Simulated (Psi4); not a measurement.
Psi4 was given this input:
```
memory 2 GB

molecule mol {
0 2
  C    -0.004878   -0.077144    0.263949
  C     0.198556   -0.718365   -0.916368
  C    -0.063830    0.736041   -0.991915
  C    -0.103072   -0.069384    1.602210
  H     0.400798   -1.598282   -1.472232
  H     0.748833    1.416627   -1.231052
  H    -1.023224    1.090278   -1.359183
  H     0.022160   -0.973491    2.172999
  H    -0.309221    0.837978    2.142213
}

set basis 3-21g
set reference uhf

energy('scs-mp2')
print_variables()
```

Q: What does this run give for the SCF-reference <S^2>, nuclear repulsion energy, MP2 correlation energy?

A: 
SCF-reference <S^2>: 0.956
nuclear repulsion energy: 102.5951 Eh
MP2 correlation energy: -0.3236 Eh

These values belong to the state on which the SCF converged, which isn't shown to be the lowest.
